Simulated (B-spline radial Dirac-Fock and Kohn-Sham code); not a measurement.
**Elastic scattering of 56.3 keV electrons by the free darmstadtium atom**

Method: relativistic (Dirac) partial waves in the static field of the Dirac-Fock atom with Furness-McCarthy exchange, without polarisation or absorption potentials. Computed with a B-spline atomic structure program.

Input of the calculation (task.json; shells as n, l, electrons):

```json
{"items": [{
  "Z": 110,
  "q": 0,
  "cfg": [[1, 0, 2], [2, 0, 2], [2, 1, 6], [3, 0, 2], [3, 1, 6], [3, 2, 10], [4, 0, 2], [4, 1, 6], [4, 2, 10], [4, 3, 14], [5, 0, 2], [5, 1, 6], [5, 2, 10], [5, 3, 14], [6, 0, 2], [6, 1, 6], [6, 2, 9], [7, 0, 1]],
  "A": 282,
  "rrms": 6.0522,
  "do": "elastic",
  "energies": [[56300.0, 0]],
  "theta": [0, 10, 20, 30, 40, 50, 60, 70, 80, 90, 100, 110, 120, 130, 140, 150, 160, 170, 180]
}]}
```

Run with: `python xray2_run.py task.json out`

| θ (°) | dσ/dΩ (Å²/sr) | Sherman function |
| --- | --- | --- |
| 0 | 165 | 0.000 |
| 10 | 0.223 | 0.002 |
| 20 | 0.0254 | -0.009 |
| 30 | 0.00695 | -0.022 |
| 40 | 0.00256 | 0.015 |
| 50 | 0.00115 | 0.123 |
| 60 | 0.000615 | 0.244 |
| 70 | 0.000388 | 0.258 |
| 80 | 0.000285 | 0.103 |
| 90 | 0.000237 | -0.165 |
| 100 | 0.000217 | -0.426 |
| 110 | 0.000213 | -0.598 |
| 120 | 0.000217 | -0.659 |
| 130 | 0.000226 | -0.631 |
| 140 | 0.000237 | -0.545 |
| 150 | 0.000248 | -0.425 |
| 160 | 0.000256 | -0.289 |
| 170 | 0.000261 | -0.146 |
| 180 | 0.000263 | 0.000 |

The total elastic cross section is 0.430 Å², the first transport cross section 0.00584 Å² and the second, weighted with (3/2) sin²θ, 0.0109 Å². The mean deflection is ⟨1 − cos θ⟩ = 0.0136, and 0.33 % of the collisions scatter beyond 90°.

On this grid of angles the cross section has a minimum near 110°.
